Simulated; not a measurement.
Candidate structures and what became of them. CH4F2Si. Multiplicity 1 throughout.

Each start was first relaxed at a cheaper level, as named. Atoms are numbered as in the pre-relaxed start A:

```xyz
8

Si    -0.9027    -0.0481     0.1027
C      0.9647    -0.0255    -0.1292
F      1.5640     0.9300     0.6811
F     -1.5425     1.2866    -0.5013
H     -1.4499    -1.2060    -0.6481
H     -1.2516    -0.1168     1.5400
H      1.2340     0.1871    -1.1700
H      1.3840    -1.0072     0.1250
```
Charge 0, spin multiplicity 1.

A. FC[SiH2]F; pre-relaxed with PBE0/def2-TZVP
B. C[SiH](F)F; pre-relaxed with PBE0/def2-TZVP
C. FC(F)[SiH3]; pre-relaxed with PBE0/def2-TZVP

**Question.** Which start leads to the lowest structure found with frozen-core MP2/def2-TZVP, restricted?

**Answer.** B (final structure: same bonds; Cs).

|  | first stationary point | final structure | point group | ΔE (kcal/mol) |
|---|---|---|---|---|
| A | minimum | same bonds | C1 | 70.2 |
| B | minimum | same bonds | Cs | 0.0 |
| C | minimum | same bonds | Cs | 117.7 |

ΔE is the electronic energy of the final structure above the lowest one found. Bonds are judged by distance (1.2 times the sum of covalent radii, 1.32 for bridging hydrogen, 1.5 where pieces are held stiffly; atoms across a flat four-ring of two O, N, S or halogen bridges, and doubly bridged s-block atoms, are not joined). An optimiser finds the nearest stationary point, so a lower structure may exist. Each isomer stands in the conformation that its start led to.
